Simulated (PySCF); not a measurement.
CH$_{2}$AlF$_{3}$O, singlet, at the geometry of the source list.

The PySCF input:
```python
from pyscf import gto, scf, dft, solvent

mol = gto.M(
    atom='''
Al   -0.381100    0.491700    0.643700
C     0.203900   -1.019400   -0.602900
F    -1.116800   -1.449400   -0.631200
F     0.946600   -2.133900   -0.584500
F     0.404100   -0.470000   -1.834600
H    -1.789700    0.265300    1.131900
O     0.599700    1.771300    0.869900
H     1.133300    2.544300    1.007800
''',
    basis='6-31g',
    charge=0,
    spin=0,
    verbose=4,
)

mf = dft.RKS(mol)
mf.xc = 'm062x'
mf = mf.PCM()
mf.with_solvent.method = 'SS(V)PE'
mf.with_solvent.eps = 35.688
mf.kernel()
mf.analyze()
```

Problem. What does this run give for the number of basis functions, dipole moment, total energy, HOMO energy, HOMO-LUMO gap?

Solution. 
The number of basis functions is 62. The dipole moment is 4.39 D and the total energy is -656.2116 Eh. The HOMO energy is -9.62 eV. The HOMO-LUMO gap comes out as 9.56 eV.
